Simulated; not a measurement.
nido-2,3-C2B4H8 (Et for H, site b on B) (C4H12B4). Charge 0, multiplicity 1. Geometry PBE-D4/def2-SVP, basis def2-TZVP.

| atom | x (Å) | y (Å) | z (Å) |
| --- | --- | --- | --- |
| C1 | 1.278 | 0.576 | 2.089 |
| B2 | 0.038 | -0.302 | 1.865 |
| B3 | 1.232 | 0.679 | -0.420 |
| B4 | -0.191 | -0.304 | 0.081 |
| B5 | 0.158 | 1.199 | 0.906 |
| C6 | 1.898 | 1.083 | 0.904 |
| H7 | 1.503 | 1.047 | 3.060 |
| H8 | -0.791 | -0.648 | 2.672 |
| H9 | 1.405 | 1.154 | -1.517 |
| C10 | -1.440 | -0.777 | -0.784 |
| C11 | -1.142 | -1.021 | -2.271 |
| H12 | -2.221 | 0.008 | -0.684 |
| H13 | -1.887 | -1.687 | -0.331 |
| H14 | -2.050 | -1.321 | -2.832 |
| H15 | -0.735 | -0.112 | -2.759 |
| H16 | -0.389 | -1.826 | -2.409 |
| H17 | -0.510 | 2.199 | 0.988 |
| H18 | 2.591 | 1.937 | 0.980 |
| H19 | 0.238 | -1.263 | 0.983 |
| H20 | 1.015 | -0.621 | -0.522 |

```
run  HOMO (eV)  LUMO (eV)
  A      -6.46      -1.41
  B      -7.48      -0.47
  C      -9.68       1.64
  D      -6.62      -1.60
  E      -6.63      -1.20
  F      -9.57       2.95
```

Problem. The runs used HF, LDA (SPW92), PBE, PBE0, r2SCAN, ωB97X-V. Estimate which is which.

Solution. A PBE (0 % exact exchange); B PBE0 (25 % exact exchange); C ωB97X-V (range-separated); D LDA (SPW92) (0 % exact exchange); E r2SCAN (0 % exact exchange); F HF (100 % exact exchange). Exact exchange lowers occupied and raises empty levels; among semilocal functionals meta-GGAs tend to open the gap a little, and such runs are hard to tell apart. The gap grows from 5.02 eV (LDA (SPW92)) to 12.52 eV (HF).

Cost: 6 timed runs behind this (inputs of 20 atoms) took 14 to 18 s of wall time each (median 15 s), on one NVIDIA H100 GPU, with 2 threads of AMD EPYC 7R13. Of these: wB97X-V/def2-TZVP single point, 15 s; PBE-D4/def2-TZVP single point, 15 s. This isn't a like-for-like benchmark. The hosts and some GPUs were shared with other jobs. The program was a development build.
